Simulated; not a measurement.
Harmonic frequencies (cm⁻¹) at PBE0-D4/def2-TZVP from the program: 58, 104, 132, 156, 216, 265, 334, 569, 634, 705, 730, 783, 861, 920, 925, 941, 958, 964, 995, 1140, 1145, 1225, 1461, 1490, 1505, 2206, 2213, 2244, 2248, 2270, 3023, 3084, 3106.

Each molecule was computed in one conformer, which needn't be the lowest.

Which molecule is it?
A. `C[SiH](C)[SiH2]F`
B. `CN([SiH3])[SiH2]F`
C. `C[SiH](F)[SiH2]N`
D. `C[SiH2]N[SiH2]F`

B.

Wall-clock times of runs on species here: PBE0-D4/def2-TZVP vibrational analysis (4 runs), 1.8 to 6.3 min each. They ran on 4 threads of various Arm Neoverse and Intel Xeon processors (where recorded). Some shared hosts; development build.
